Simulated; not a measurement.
Final energies of CuF in kcal/mol relative to the state "singlet", each level at its own relaxed geometry (unnamed code in def2-TZVP; correlated levels with the program's default frozen cores; open shells unrestricted; singlets unrestricted at r2SCANh, unrestricted at CAM-B3LYP, restricted at MP2). Multiplicity 5 is not shown (unconverged, doubtful, dissociated or too high). These are local relaxations, not a global search.

The multiplicity alone is fixed; the levels may sit in different spatial states of the open shells.

MP2 started from a stationary point reached with r2SCANh/def2-TZVP, and so inherits that basin.

The structure taken as zero, at frozen-core MP2/def2-TZVP:

```xyz
2

Cu    -0.4782    -0.3754    -0.6305
F      0.4782     0.3754     0.6305
```
Charge 0, spin multiplicity 1.

```csv
state,ends at MP2 as,r2SCANh,CAM-B3LYP,MP2
triplet,bonds of the start (C∞v),35.9,44.0,77.0
singlet,bonds of the start (C∞v),0.0,0.0,0.0
```

Frozen core orbitals: 6, fewer than the noble-gas cores hold.
